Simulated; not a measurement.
Isolated molecules relaxed with PBE0-D4/def2-TZVP; ΔE leaves out vibrations. CCSD(T)/CBS adds triple-zeta CCSD(T) − MP2 to the extrapolated MP2 energy (def2 sets, frozen cores). This one scheme is used for every species. Functionals use def2-TZVPP. For Ge outer-core shells are correlated without core-valence functions, which leaves a few kJ/mol of doubt a bond. Scalar relativity is left out up to krypton. One conformer a species, not always the lowest.

Reaction (redistribution): `BSC` + `[AlH2][SiH2][GeH3]` → `CS[BH][GeH3]` + `[AlH2][SiH3]`

`BSC`:

```xyz
8

B    -0.746   -1.337    0.413
S    -0.554   -0.245   -0.940
C     0.569    1.053   -0.368
H    -0.187   -1.143    1.449
H    -1.461   -2.273    0.227
H     0.063    2.016   -0.434
H     1.450    1.069   -1.010
H     0.865    0.860    0.662
```

`[AlH2][SiH2][GeH3]`:

```xyz
10

Al    0.233   -0.573    2.153
Si    0.967    0.309   -0.006
Ge   -0.838    0.205   -1.567
H    -0.440    0.388    3.222
H     0.364   -2.124    2.469
H     2.096   -0.470   -0.593
H     1.394    1.736    0.071
H    -0.427    0.744   -2.948
H    -1.315   -1.249   -1.739
H    -2.033    1.033   -1.061
```

`CS[BH][GeH3]`:

Cartesian coordinates in Å:
```
C -0.836 1.093 2.009
S -0.979 -0.156 0.706
B 0.414 0.040 -0.328
Ge 0.602 -1.220 -1.944
H -0.800 0.591 2.976
H -1.712 1.739 1.976
H 0.067 1.681 1.861
H 1.223 0.886 -0.087
H 1.922 -2.011 -1.857
H -0.550 -2.234 -2.058
H 0.650 -0.409 -3.254
```

`[AlH2][SiH3]`:

Cartesian coordinates in Å:
```
Al -0.674 1.222 0.188
Si 0.523 -0.898 -0.143
H 0.091 2.614 0.198
H -2.248 1.209 0.399
H 0.312 -1.807 1.022
H 0.005 -1.612 -1.346
H 1.992 -0.728 -0.319
```

(1) Is it downhill or uphill in electronic energy at CCSD(T)/CBS, and by how much? (Best estimate.)

(2) What do these levels give: PBE-D4, PBE0-D4, ωB97X-V, ωB97M-V, HF/def2-TZVPP, SCS-MP2/def2-QZVPP? (Best estimate.)

Largest T1 diagnostic among the species: 0.014.

Results:

(1) The calculation gave: Uphill: ΔE = +24.7 kJ/mol.

(2) The program gave: PBE-D4 28.4, PBE0-D4 29.2, ωB97X-V 26.0, ωB97M-V 26.8, HF/def2-TZVPP 27.3, SCS-MP2/def2-QZVPP 24.4 kJ/mol.

Wall times of runs on species here (7 to 11 atoms): PBE-D4/def2-TZVPP single point (4 runs), 1.6 to 3.3 s each on 2 to 4 threads; CCSD(T)/def2-QZVPP single point, 3.9 s on one NVIDIA H100 GPU, with 2 threads; wB97X-V/def2-TZVPP single point (4 runs), 4.3 to 12 s each on 2 to 4 threads; wB97M-V/def2-TZVPP single point (4 runs), 6 to 17 s each on 2 to 4 threads; PBE0-D4/def2-TZVP relaxation (4 runs), 5.5 to 45 s each on 2 to 4 threads; CCSD(T)/def2-TZVPP single point (4 runs), 9 s to 3.4 min each on 2 to 4 threads. They ran on Arm Neoverse V1 or Arm Neoverse V2 (where recorded). Some hosts and some GPUs were shared, and the program was a development build.
